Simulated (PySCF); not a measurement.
One of the candidates below gave these computed data.

All candidates are C3H11NSi2.

* Valence photoelectron: vertical ionisation energy: 8.42 eV [ΔSCF CAM-B3LYP/def2-SVPD]
* 1H NMR: chemical shifts (computed TMS as zero) by class: 4.97 (2 H), 4.75 (2 H), 2.46 (1 H), 2.27 (3 H), 0.24 (1 H), 0.11 (1 H), -0.32 (1 H) ppm [GIAO PBE0/pcSseg-1]
* XPS: Si2p3/2 106.3 (×2), C1s 289.6, C1s 290.1, C1s 291.2, N1s 404.7, Si1s 1846.1 (×2) eV [ΔSCF SCAN, pcX-2 on the ionised atom, pcseg-1 elsewhere, spin-free X2C, 2p3/2 from a spin–orbit splitting computed afterwards within the 2p shell]
* Polarisability: 97.4 au [CAM-B3LYP/def2-SVPD]
* Rotational structure: rotational constants A, B, C: 3.721, 1.668, 1.234 GHz [PBE0-D3(BJ)/def2-SVP]
* 13C NMR: chemical shifts (computed TMS as zero) by class: 41.4 (1 C), 39.7 (1 C), -15.5 (1 C) ppm [GIAO PBE0/pcSseg-1]
* UV, first state: lowest singlet excitation: 5.42 eV (229 nm, f = 0.002) [TDDFT CAM-B3LYP/def2-SVPD]
* Dipole: 1.17 D [CAM-B3LYP/def2-SVPD]

Electronic properties: PySCF, gas phase, density fitting. Levels stand in brackets. One conformer (not necessarily the lowest) at the PBE0-D3(BJ)/def2-SVP geometry, without solvent, vibrations or thermal averaging. Each NMR value is the plain mean over a class of atoms that symmetry, rotation or inversion makes alike.

Question: Which candidate is it?
A. `C[C@@H]1C[SiH2]N[SiH2]1`
B. `NC[SiH]1C[SiH2]C1`
C. `[SiH3]N([SiH3])C1CC1`
D. `CNC1[SiH2]C[SiH2]1`
E. `N[Si@H]1CCC[SiH2]1`

Answer: D. It is `CNC1[SiH2]C[SiH2]1`. Numbering: `[CH3:1][NH:2][CH:3]1[SiH2:4][CH2:5][SiH2:6]1`. Its formula, C3H11NSi2, gives 1 degree of unsaturation: 1 ring and 0 π bonds in the structure found. 3 carbons fall into 3 classes; from least to most shielded: N-methyl carbon [C1] (41.4 ppm), ring sp3 carbon bound to nitrogen [C3] (39.7 ppm), ring sp3 carbon bound to silicon [C5] (-15.5 ppm). Hydrogen classes from least to most shielded: 2 H on 2 SiH2 silicons, Si4/Si6 (4.97 ppm), 2 H on 2 SiH2 silicons, Si4/Si6 (4.75 ppm), 1 H on an sp3 carbon bound to nitrogen, C3 (2.46 ppm), 3 H on an N-methyl carbon, C1 (2.27 ppm, a mean of values up to 0.6 ppm apart in this geometry), 1 H on an sp3 carbon bound to silicon, C5 (0.24 ppm), 1 H on an sp3 carbon bound to silicon, C5 (0.11 ppm), 1 H on a secondary amine nitrogen, N2 (-0.32 ppm). The core levels belong to: Si2p3/2 106.3 eV, SiH2 silicon [Si4/Si6]; C1s 289.6 eV, sp3 carbon bound to silicon [C5]; C1s 290.1 eV, sp3 carbon bound to nitrogen [C3]; C1s 291.2 eV, N-methyl carbon [C1]; N1s 404.7 eV, secondary amine nitrogen [N2]; Si1s 1846.1 eV, SiH2 silicon [Si4/Si6]. One atom of each topological class was ionised and stands for its class. The first electron is taken from the HOMO, whose largest Löwdin shares are 0.54 on the secondary amine nitrogen, 0.12 on the sp3 carbon bound to nitrogen, 0.09 on the N-methyl carbon and 0.06 on the methine hydrogen. The optimised geometry has point group C1 and is an asymmetric top.

The others, at the same levels:
- `NC[SiH]1C[SiH2]C1` fails: it has 2 carbon classes against 3; its computed 13C shifts are 31.8 (1 C), -8.3 (2 C) ppm, core binding energies are Si2p3/2 106.0, Si2p3/2 106.2, C1s 289.1 (×2), C1s 290.8, N1s 405.0, Si1s 1845.8, Si1s 1846.0 eV and 1H shifts are 5.20 (1 H), 5.00 (1 H), 4.91 (1 H), 2.39 (2 H), 0.47 (2 H), 0.39 (2 H), 0.32 (2 H) ppm.
- `[SiH3]N([SiH3])C1CC1` fails: it has 2 carbon classes against 3; its computed 13C shifts are 29.6 (1 C), 9.9 (2 C) ppm, 1H shifts are 4.60 (6 H), 2.19 (1 H), 0.67 (2 H), 0.54 (2 H) ppm and rotational constant A is 2.561 GHz (against 3.721 GHz).
- `N[Si@H]1CCC[SiH2]1` fails: its computed 13C shifts are 25.5 (1 C), 21.3 (1 C), 11.4 (1 C) ppm, core binding energies are Si2p3/2 105.9, Si2p3/2 106.1, C1s 289.7, C1s 289.8, C1s 290.4, N1s 404.4, Si1s 1845.5, Si1s 1845.9 eV and 1H shifts are 5.17 (1 H), 3.72 (1 H), 3.58 (1 H), 2.20 (1 H), 1.51 (1 H), 1.39 (1 H), 1.23 (1 H), 0.34 (1 H), 0.10 (1 H), -0.04 (2 H) ppm.
- `C[C@@H]1C[SiH2]N[SiH2]1` fails: its computed lowest singlet excitation is 6.26 eV (198 nm, f = 0.006) (against 5.42 eV), vertical ionisation energy is 9.24 eV (against 8.42 eV) and static isotropic polarisability is 93.1 au (against 97.4 au).

Each candidate is one conformer, not necessarily the lowest. Dipoles, sizes and rotational constants follow the conformer. The torsions of the flexible species, by atom-mapped SMILES:
- `[CH3:1][NH:2][CH:3]1[SiH2:4][CH2:5][SiH2:6]1`: C1–N2–C3–Si4 -173°
- `[NH2:1][CH2:2][SiH:3]1[CH2:4][SiH2:5][CH2:6]1`: N1–C2–Si3–C4 -54°, H–N1–C2–Si3 170°, H–N1–C2–Si3 -72°
- `[SiH3:1][N:2]([SiH3:3])[CH:4]1[CH2:5][CH2:6]1`: Si1–N2–C4–C5 -131°

The conformers of `N[Si@H]1CCC[SiH2]1` and `C[C@@H]1C[SiH2]N[SiH2]1` aren't listed.

Cost: 11 timed runs behind this (inputs of 17 atoms) took 21 s to 3 min of wall time each (median 1.7 min), on one thread of Arm Neoverse N1 (where recorded). For example: PBE0/pcSseg-1 NMR shielding (4 runs), 21 to 40 s each; TDDFT CAM-B3LYP/def2-SVPD (2 runs), 1.7 to 2.2 min each; PBE0-D3(BJ)/def2-SVP geometry optimisation (2 runs), 2.2 to 3 min each. Each time covers all that its run computed. Some hosts were shared with other jobs, which can slow a run.
